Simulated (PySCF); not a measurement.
Compound: C4H7NOSi.
Geometry (PBE0-D3(BJ)/def2-SVP, Å), atoms numbered from 1 in this order:
```
atom  x, y, z in Å
C1     3.0686    0.9285    0.4639
C2     2.3094    0.0265    1.0890
O3     0.9667   -0.0945    1.0067
Si4   -0.0950    0.8536    0.1174
C5    -1.7711    0.0874    0.5408
C6    -2.8660    0.7656   -0.1196
N7    -3.7153    1.3313   -0.6674
H8     4.1486    0.9206    0.6145
H9     2.6554    1.6898   -0.2044
H10    2.7421   -0.7282    1.7542
H11   -0.0382    2.2744    0.5588
H12    0.1849    0.7422   -1.3407
H13   -1.7551   -0.9757    0.2505
H14   -1.9053    0.1275    1.6340
```

All values: CAM-B3LYP/def2-SVPD (PySCF, non-relativistic), on one gas-phase PBE0-D3(BJ)/def2-SVP geometry that isn't relaxed in the solvent. The solvent is an IEF-PCM continuum (cavity from Bondi-type radii × 1.2), and excitations are vertical TDDFT with non-equilibrium linear response and a frozen core. Specific hydrogen bonds and non-electrostatic terms are outside this model.

Gas-phase singlets (H = HOMO, L = LUMO):

```json
{"state": "S1", "E (eV)": "6.559", "λ (nm)": "189", "f": "0.015", "leading configurations": "H→L+1 91%"}
{"state": "S2", "E (eV)": "6.931", "λ (nm)": "179", "f": "0.000", "leading configurations": "H→L 64%, H→L+3 20%"}
{"state": "S3", "E (eV)": "7.029", "λ (nm)": "176", "f": "0.306", "leading configurations": "H→L+2 94%"}
{"state": "S4", "E (eV)": "7.216", "λ (nm)": "172", "f": "0.025", "leading configurations": "H→L+3 60%, H→L 18%"}
{"state": "S5", "E (eV)": "7.463", "λ (nm)": "166", "f": "0.006", "leading configurations": "H→L+4 70%, H→L+3 8%"}
```

Question: Give the list for chloroform (ε = 4.711), n² = 2.09.

Answer: 
| state | E (eV) | λ (nm) | f | leading configurations | change by rank (eV) |
| --- | --- | --- | --- | --- | --- |
| S1 | 6.561 | 189 | 0.022 | H→L+1 81% | +0.002 |
| S2 | 6.876 | 180 | 0.378 | H→L+2 90% | -0.055 |
| S3 | 7.037 | 176 | 0.001 | H→L 47%, H→L+3 23% | +0.008 |
| S4 | 7.220 | 172 | 0.036 | H→L+3 53%, H→L 27% | +0.004 |
| S5 | 7.521 | 165 | 0.001 | H-1→L+4 54%, H-1→L+2 12% | +0.058 |

Question: How do the frontier levels move from gas to chloroform?

Answer: 
| orbital | gas (eV) | solvent (eV) | change (eV) | Löwdin shares, gas | Löwdin shares, solvent |
| --- | --- | --- | --- | --- | --- |
| LUMO+2 | 1.25 | 1.45 | +0.20 | C2 33 %, C1 29 %, O3 9 %, H9 6 % | C2 31 %, C1 27 %, O3 8 %, H9 6 % |
| LUMO+1 | 0.99 | 1.21 | +0.22 | Si4 29 %, O3 11 %, H12 10 %, H11 10 % | Si4 32 %, O3 13 %, C2 11 %, H12 9 % |
| LUMO | 0.85 | 1.10 | +0.25 | Si4 25 %, C6 16 %, C5 16 %, H13 9 % | C6 23 %, Si4 22 %, C5 14 %, H11 7 % |
| HOMO | -8.71 | -8.51 | +0.20 | C1 38 %, C2 27 %, O3 22 % | C1 38 %, C2 27 %, O3 23 % |
| HOMO-1 | -10.45 | -10.41 | +0.04 | N7 33 %, C6 23 %, C5 18 %, Si4 11 % | N7 27 %, C5 21 %, C6 18 %, Si4 14 % |
| HOMO-2 | -10.98 | -11.00 | -0.02 | N7 44 %, C6 34 %, C5 10 % | N7 24 %, C6 17 %, Si4 16 %, C5 10 % |
| HOMO-3 | -11.37 | -11.19 | +0.18 | O3 44 %, C2 13 %, Si4 9 %, C1 7 % | O3 41 %, C2 14 %, N7 8 %, H10 8 % |

The HOMO–LUMO gap goes from 9.56 to 9.61 eV. Rows go by rank; for HOMO-3 and HOMO-2 the atom shares or the degeneracy differ between the runs, so the row needn't follow one orbital.

Of two timed runs behind this (TDDFT CAM-B3LYP/def2-SVPD; inputs of 14 atoms), the shorter took 60 s of wall time and the longer 2.2 min, on one thread of Arm Neoverse N1. The hosts were shared with other jobs.
